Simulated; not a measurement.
Reaction (ligand exchange at the Si–C bond): `C=C(C)[SiH2]F` + `O[SiH2][SiH3]` → `F[SiH2]O[SiH2][SiH3]` + `C=CC`

Program: an electronic-structure code. Geometries: PBE0-D4/def2-TZVP. ΔE: electronic, gas phase. CCSD(T)/CBS adds triple-zeta CCSD(T) − MP2 to the extrapolated MP2 energy (def2 sets, frozen cores). Functionals use def2-TZVPP. B3LYP here is the variant with VWN-RPA as its local correlation; programs differ in this. One conformer a species, not always the lowest.

```tsv
level	ΔE (kcal/mol)	difference from CCSD(T)/CBS
PBE-D4	-27.1	3.8
r2SCAN-D4	-30.0	0.9
PBE0-D4	-28.7	2.2
B3LYP-D4	-31.2	-0.3
ωB97X-V	-30.4	0.5
ωB97M-V	-30.4	0.5
B2PLYP	-31.5	-0.6
PBE	-27.1	3.8
r2SCAN	-30.0	0.9
PBE0	-28.7	2.2
B3LYP	-31.3	-0.4
HF/def2-TZVPP	-35.9	-5.0
MP2/def2-TZVPP	-30.8	0.1
SCS-MP2/def2-TZVPP	-31.7	-0.8
CCSD/def2-TZVPP	-31.7	-0.8
CCSD(T)/def2-TZVPP	-30.9	0.0
HF/def2-QZVPP	-36.5	-5.6
MP2/def2-QZVPP	-31.0	-0.1
SCS-MP2/def2-QZVPP	-31.9	-1.0
HF/CBS(def2)	-36.5	-5.6
MP2/CBS(def2)	-30.8	0.1
CCSD/CBS(def2)	-31.8	-0.9
CCSD(T)/CBS	-30.9	0
```

Largest T1 diagnostic among the species: 0.012.

In def2-TZVPP, CCSD(T) changes the Hartree–Fock value by +5.0 kcal/mol (the triples alone add +0.8 kcal/mol) and MP2 changes it by +5.1 kcal/mol. From PBE to PBE0 (25 % exact exchange), in def2-TZVPP and without D4, ΔE moves by −1.6 kcal/mol.

CCSD(T)/CBS has its own doubt, a few kJ/mol and more with outer-core shells, so smaller differences from it don't rank the levels.

Wall-clock times of runs on species here (9 to 12 atoms): PBE-D4/def2-TZVPP single point (4 runs), 1.1 to 2.2 s each on 2 to 4 threads; PBE0-D4/def2-TZVP vibrational analysis (2 runs), 38 to 80 s each on 2 threads. They ran on various AMD EPYC, Arm Neoverse and Intel Xeon processors (where recorded). Some hosts were shared with other jobs. The program was a development build.
